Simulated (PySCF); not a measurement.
CH4AlFO. Atoms are numbered in the order given.

```xyz
8

Al    -0.0121     0.0494     0.0000
F     -1.5436     0.7176     0.0000
C      0.2344    -1.8693     0.0000
H      1.3016    -2.1398     0.0000
H     -0.2378    -2.3263    -0.8857
H     -0.2378    -2.3263     0.8857
O      1.3179     1.1053     0.0000
H      1.2736     2.0657     0.0000
```
Charge 0, spin multiplicity 1.

Coordinates come from a B3LYP-D3(BJ)/def2-SVP optimisation. The values are those of a single conformer.

These are ωB97X/def2-TZVPD (PySCF) values and carry that method's errors.

Mulliken values depend strongly on the basis, most of all with diffuse functions as here. ESP charges are fitted to the potential on shells at 1.4 to 2.0 van der Waals radii. Atomic charges (e):

```json
[
 {"atom": "Al1", "IAO": "1.39", "ESP fit": "1.22", "meta-Löwdin": "1.26", "Mulliken": "0.73"},
 {"atom": "F2", "IAO": "-0.58", "ESP fit": "(withheld)", "meta-Löwdin": "-0.56", "Mulliken": "-0.38"},
 {"atom": "C3", "IAO": "-0.83", "ESP fit": "-0.73", "meta-Löwdin": "-0.66", "Mulliken": "-0.96"},
 {"atom": "H4", "IAO": "0.16", "ESP fit": "(withheld)", "meta-Löwdin": "0.14", "Mulliken": "0.27"},
 {"atom": "H5", "IAO": "0.16", "ESP fit": "(withheld)", "meta-Löwdin": "0.13", "Mulliken": "0.25"},
 {"atom": "H6", "IAO": "0.16", "ESP fit": "(withheld)", "meta-Löwdin": "0.13", "Mulliken": "0.25"},
 {"atom": "O7", "IAO": "-0.84", "ESP fit": "(withheld)", "meta-Löwdin": "-0.79", "Mulliken": "-0.46"},
 {"atom": "H8", "IAO": "0.37", "ESP fit": "0.42", "meta-Löwdin": "0.35", "Mulliken": "0.30"}
]
```

Question: Some entries are withheld; supply them. (An estimate is asked for; the answer gives what the named calculation found.)

Answer: 
- F2, ESP fit: -0.51
- H4, ESP fit: 0.17
- H5, ESP fit: 0.15
- H6, ESP fit: 0.15
- O7, ESP fit: -0.87
